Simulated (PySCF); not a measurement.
# Removing the step error of a finite difference

System: Cl4Ti, singlet, at a GFN2-xTB geometry (such geometries of metal compounds can be far from the true shape). Level: B3LYP/6-31G, polarisability (PySCF). Sums are taken with unrounded values, so a last digit can differ.

Second differences of the energy in a field along z gave a polarisability along z of 69.802 bohr³ at step 0.005 and 69.454 bohr³ at step 0.05 (atomic units).

Extrapolate to zero step.

The leading error of a symmetric difference goes as h², so A(h) = A0 + c h². Then c = (69.454 - (69.802))/(0.05² - 0.005²) = -141 (atomic units) and A0 = 69.802 - c × 0.005² = 69.805 bohr³. The analytic value from the same program and level is 69.807 bohr³: the smaller step missed it by -0.005, the extrapolation by -0.002.
